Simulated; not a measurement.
Task: Method: scalar-relativistic Kohn-Sham, BLYP, spin-polarised, spherical densities, finite nucleus; open shells are filled with parallel spins first (spin-orbit coupling, left out, can overturn this in heavy ions); Fermi nuclear charge, rms radius of each element as measured or else 0.836 A^(1/3) + 0.57 fm; computed with a radial shooting solver on a logarithmic mesh with Libxc functionals. Each species is in its NIST ground configuration. Rank Bh, Tc, Mn, Re by mean radius of the outermost orbital (bohr), largest first.

Result: Tc 3.47, Mn 3.25, Re 3.23, Bh 3.01.

Run times: 8 timed runs behind this took 0.22 to 0.47 s of wall time each (median 0.33 s), on one thread (processor not recorded).
